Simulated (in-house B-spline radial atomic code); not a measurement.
Ionisation energies with and without relativity, with size and susceptibility from the Dirac run. Dirac energy differences include first-order Breit, QED and recoil terms. NIST's values go from ground level to ground level; the uncertainty of those that are theory runs from under 0.1 % in few-electron ions to several per cent in heavy many-electron ones. Computed with an all-electron radial atomic-structure program (B-spline basis): non-relativistic Hartree-Fock and Dirac-Hartree-Fock, averages of the configuration (point nuclei without relativity, finite nuclei with it).

```tsv
ion	configuration	configuration after	ionisation non-relativistic (eV)	ionisation Dirac Breit and QED (eV)	tabulated value (eV)	tabulated kind	radius at density 0.001 (bohr)	diamagnetic susceptibility (10⁻⁶ cm³/mol)
B3+	1s2	1s1	258.13	258.15	259.3744	tabulated theory	1.214	-0.22459
Ti3+	[Ar] 3d1	[Ne] 3s2 3p6	42.41	42.21	43.26717	measured	2.759	-10.24
Cd3+	[Kr] 4d9	[Kr] 4d8	53.08	52.36	51	tabulated theory	2.99	-20.331
Nd3+	[Xe] 4f3	[Xe] 4f2	?	?	?	semi-empirical	?	?
W3+	[Xe] 4f14 5d3	[Xe] 4f14 5d2	37.14	36.00	38.2	semi-empirical	3.415	-28.32
Au3+	[Xe] 4f14 5d8	[Xe] 4f14 5d7	?	?	?	tabulated theory	?	?
Hg3+	[Xe] 4f14 5d9	[Xe] 4f14 5d8	49.65	48.15	48.55	measured	3.215	-29.517
At3+	[Xe] 4f14 5d10 6s2 6p2	[Xe] 4f14 5d10 6s2 6p1	35.74	36.67	39.65	semi-empirical	3.791	-37.221
Th3+	[Rn] 5f1	[Xe] 4f14 5d10 6s2 6p6	?	?	?	measured	?	?
Bk3+	[Rn] 5f8	[Rn] 5f7	44.94	36.25	36	semi-empirical	3.403	-39.245
```

**Question.** Fill in the row of Nd3+.

**Answer.** ionisation non-relativistic (eV): 41.03; ionisation Dirac Breit and QED (eV): 36.95; tabulated value (eV): 40.6; radius at density 0.001 (bohr): 3.386; diamagnetic susceptibility (10⁻⁶ cm³/mol): -29.613.

**Question.** Fill in the row of Au3+.

**Answer.** ionisation non-relativistic (eV): 47.55; ionisation Dirac Breit and QED (eV): 46.11; tabulated value (eV): 45; radius at density 0.001 (bohr): 3.26; diamagnetic susceptibility (10⁻⁶ cm³/mol): -29.548.

**Question.** Fill in the row of Th3+.

**Answer.** ionisation non-relativistic (eV): 32.96; ionisation Dirac Breit and QED (eV): 26.56; tabulated value (eV): 28.648; radius at density 0.001 (bohr): 3.681; diamagnetic susceptibility (10⁻⁶ cm³/mol): -41.582.

Run times: 40 timed runs behind this took 0.01 to 2.3 s of wall time each (median 0.19 s), on one thread (processor not recorded).
